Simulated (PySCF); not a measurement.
Mean harmonic wavenumber (cm⁻¹) of eight molecules of H, C, N, O, S and their like: PBE-D3(BJ) beside B3LYP-D3(BJ), computed with PySCF for isolated molecules in the bases named; differences from unrounded values. The eight are the first of their class met in an unordered collection, after screening for sound electronic states; none was chosen by its value. Each level has its own optimised geometry.

| molecule | basis | B3LYP-D3(BJ) |
|---|---|---|
| H2O4S, SMILES O=S(=O)(O)O | def2-SVP | 1127 |
| sulfur trioxide (O3S), SMILES O=S(=O)=O | def2-TZVP | 902 |
| carbonyl sulfide (COS), SMILES C(=O)=S | def2-TZVP | 1014 |
| dimethyl ether (C2H6O), SMILES COC | def2-TZVP | 1660 |
| 2,3-dihydro-1,4-oxaselenine (C4H6OSe), SMILES C1=C[Se]CCO1 | def2-SVP | 1373 |
| trans-(1R,2R)-2-methoxycyclopropan-1-ol (C4H8O2), SMILES O[C@@H]1C[C@H]1OC | def2-SVP | 1438 |
| C4H8S, SMILES C1CCSC1 | def2-SVP | 1506 |
| C4H6OSe, SMILES C=C=COC[SeH] | def2-SVP | 1269 |

Problem. Estimate the PBE-D3(BJ) values and say how PBE-D3(BJ) differs from B3LYP-D3(BJ) over the set. (An estimate is asked for; the answer gives what the named calculation found.)

Solution. 
```csv
molecule,PBE-D3(BJ),difference
"H2O4S, SMILES O=S(=O)(O)O",1087,-40
"sulfur trioxide (O3S), SMILES O=S(=O)=O",862,-40
"carbonyl sulfide (COS), SMILES C(=O)=S",988,-26
"dimethyl ether (C2H6O), SMILES COC",1613,-47
"2,3-dihydro-1,4-oxaselenine (C4H6OSe), SMILES C1=C[Se]CCO1",1334,-39
"trans-(1R,2R)-2-methoxycyclopropan-1-ol (C4H8O2), SMILES O[C@@H]1C[C@H]1OC",1397,-41
"C4H8S, SMILES C1CCSC1",1467,-40
"C4H6OSe, SMILES C=C=COC[SeH]",1233,-36
```
PBE-D3(BJ) lies below B3LYP-D3(BJ) in 8 and above it in 0 of the eight; the mean signed difference is -39 and the largest -47 cm⁻¹.
